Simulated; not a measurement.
Complexes of V with 1 d electrons: gap (eV) at several levels, gas phase, relaxed structures. HOMO and LUMO are taken over both spins. Names give formal oxidation states. The structures are stationary points that may keep the symmetry of their start.

```
                  species    state           geometry  PBE-D4/def2-SVP  PBE-D4/def2-TZVP  r2SCAN-D4/def2-TZVP  PBE0-D4/def2-SVP  PBE0-D4/def2-TZVP
                      VH4  doublet  PBE0-D4/def2-TZVP             0.26              0.25                 1.05              4.52               4.38
   V(H2O)2OCl2 (VCl2O3H4)  doublet   PBE0-D4/def2-SVP             1.87              1.81                 2.60              5.37               5.42
    V(OPh)Cl3 (C6H5Cl3OV)  doublet    PBE-D4/def2-SVP             0.35              0.37                 0.78              2.94               2.99
     V(NEt2)Me3 (C7H19NV)  doublet    PBE-D4/def2-SVP             0.86              0.85                 1.45              4.49               4.45
                      VO2  doublet  PBE0-D4/def2-TZVP             0.61              0.66                 1.41              3.30               3.40
                   VH2Cl2  doublet   PBE-D4/def2-TZVP             0.59              0.62                 1.26              4.36               4.34
V(NH2)2(NMe2)2 (C4H16N4V)  doublet    PBE-D4/def2-SVP             1.89              1.84                 2.35              4.97               4.97
 [VO(NH3)4]2+ (VN4OH12²⁺)  doublet    PBE-D4/def2-SVP             2.19              2.12                 3.08              6.23               6.21
```

Time and hardware: 56 timed runs behind this (inputs of 3 to 28 atoms) needed 0.6 s to 1.8 min of wall time each (median 10 s), on 4 to 6 threads of various Arm Neoverse and Intel Xeon processors. For example: PBE-D4/def2-SVP single point (8 runs, 3 to 28 atoms), 0.6 to 12 s each; PBE-D4/def2-SVP relaxation (4 runs, 16 to 28 atoms), 21 s to 1.8 min each. Each time covers all that its run computed. The hosts were shared, so the times are rough. The program was a development build.
